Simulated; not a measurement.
Reactions of `OC(=S)[SeH]`.

Calculated with an electronic-structure code (gas phase, PBE0-D4/def2-TZVP geometries, no zero-point term in ΔE). CCSD(T)/CBS is the MP2 limit (def2-TZVPP, def2-QZVPP) plus CCSD(T) − MP2 in def2-TZVPP, frozen cores. This one scheme is used for every species. Double bonds are as drawn, so ΔE can hold a change between cis and trans. DFT in def2-TZVPP. B3LYP here is the variant with VWN-RPA as its local correlation; programs differ in this. For Ga, Se outer-core shells are correlated without core-valence functions, which leaves a few kJ/mol of doubt a bond. Scalar relativity is left out up to krypton. One conformer a species, not always the lowest.

```csv
reaction,CCSD(T)/CBS(def2) (kJ/mol)
`OC(=S)[SeH]` + `[AlH2]/[N]=C\S` → `[AlH2]/[N]=C\[SeH]` + `OC(=S)S`,-2
`OC(=S)[SeH]` + `[F][GaH][SH]` → `[F][Ga]([SH])[SeH]` + `OC=S`,?
`OC(=S)[SeH]` + `FC[SiH3]` → `FC([SiH3])[SeH]` + `OC=S`,?
`OC(=S)[SeH]` + H₂ → `OC=S` + H₂Se,-26
`OC(=S)[SeH]` + SiH₄ → `[SiH3][SeH]` + `OC=S`,-66
`OC(=S)[SeH]` + `N=COCN` → `N=COC[SeH]` + `NC(O)=S`,-56
`OC(=S)[SeH]` + `N=C[SiH3]` → `N=C([SiH3])[SeH]` + `OC=S`,7
`OC(=S)[SeH]` + `C=C(C)[SiH2]F` → `C=C([SeH])[SiH2]F` + `CC(O)=S`,-17
`OC(=S)[SeH]` + `CC=S` → `CC(=S)[SeH]` + `OC=S`,7
`OC(=S)[SeH]` + `O[SiH]1CN1` → `O[Si]1([SeH])CN1` + `OC=S`,?
```

Fill in the missing values. (Estimate.)

Computed: `OC(=S)[SeH]` + `[F][GaH][SH]` → `[F][Ga]([SH])[SeH]` + `OC=S`: -108.6 kJ/mol; `OC(=S)[SeH]` + `FC[SiH3]` → `FC([SiH3])[SeH]` + `OC=S`: +25.5 kJ/mol; `OC(=S)[SeH]` + `O[SiH]1CN1` → `O[Si]1([SeH])CN1` + `OC=S`: -67.4 kJ/mol.

Largest T1 diagnostic: 0.018, for `OC=S`.

Wall-clock times of runs on species here (2 to 12 atoms): PBE0-D4/def2-TZVPP single point (25 runs), 0.05 to 4.7 s each on 2 to 4 threads; CCSD(T)/def2-TZVPP single point (25 runs), 0.1 s to 4.5 min each on 2 to 4 threads, plus one NVIDIA H100 GPU for one of the runs. They ran on various AMD EPYC, Arm Neoverse and Intel Xeon processors (where recorded). Some hosts and some GPUs were shared, and the program was a development build.
